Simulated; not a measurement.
Input:
A basis named .json is the Basis Set Exchange file of that set.

Input:
```yaml
crystal:
  periodic: [false, false, false]
  atoms:
    - {symbol: Ti, position_ang: [0.14789685, 0.00787169, -0.02023071]}
    - {symbol: H, position_ang: [-0.14811705, -0.48549481, 1.56461960]}
    - {symbol: H, position_ang: [-1.55716139, 0.55491103, -0.43645310]}
    - {symbol: H, position_ang: [-1.54845231, -0.24259329, -0.68309084]}
basis:
  gaussian:
    orbitals: def2-QZVPP.json
    fitting: {mean_field: def2-universal-jkfit, correlation: def2-QZVPP-RIFIT.json}
total_charge: 1
magnetization: {spin_polarized: false}
correlation: {method: mp2, electrons: outside_noble_gas}
```

Q: Predict the final energy.

A: -849.92850 Eh (RI-MP2/def2-QZVPP). The basis has 183 functions.

The spin state, a closed-shell singlet, was set by rule; other spins were not relaxed. The restricted Hartree–Fock reference is unstable to spin polarisation: unrestricted orbitals would lower it, so this need not be the ground state.
